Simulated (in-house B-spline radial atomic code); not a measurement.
## RPA correlation on TPSS: Fr

Configuration [Rn] 7s1, highest spin, mean-field start TPSS. Computed with a B-spline radial code for spherical atoms: all electrons, scalar-relativistic (spin-free one-electron X2C), finite nucleus, each spin shell either full or empty, empty states to l = 9 with an (l + 1/2)⁻⁴ tail; G0W0 by contour deformation at full frequency.

Without the two-electron picture change, the correlation of inner shells comes somewhat too large for so heavy an element.

RPA overbinds a lone outer s electron by self-correlation, and G0W0 tends to as well.

The highest G0W0 level has too low a weight to be given.

Command:
```bash
python run_gw.py task.json out
```
Settings (radii: box in bohr, nucleus in fm):
```
Z                        87
electrons                87
configuration            [Rn] 7s1
hamiltonian              x2c
method                   tpss,tpss
lmax                     9
rms_radius               5.6951
spin_polarised           True
box_radius               40
intervals                72
ion_configuration        [Xe] 4f14 5d10 6s2 6p6
```

Time taken, with all properties: 14 s on 1 thread of Intel(R) Xeon(R) Platinum 8488C, with other jobs on the host.

Energies (hartree):

```tsv
term	value
mean-field total	-24264.37800
Hartree-Fock functional on these orbitals	-24258.55669
direct second order	-8.8177
second-order exchange	2.1747
SOSEX correction	2.0469
```

Question: What is the RPA correlation energy, and what remains with SOSEX?

Answer: RPA gives -7.7457 hartree (-2.42 eV per electron); RPA + SOSEX gives -5.6989, and the second-order doubles -6.6429 hartree (no singles). RPA lacks exchange-type terms and so overcorrelates at short range.

Question: What does it cost to remove one electron (to [Xe] 4f14 5d10 6s2 6p6) by differences of total energies, each species on its own start (correlation terms add to the Hartree-Fock functional)?

Answer: TPSS 3.900 eV, Hartree-Fock functional 3.553 eV, + RPA 4.425 eV, + RPA + SOSEX 4.000 eV, + second order 4.446 eV. Tabulated: 4.073 eV (NIST, measured); the calculation leaves out spin-orbit coupling, Breit and QED terms, and what these don't explain is the method's own error.
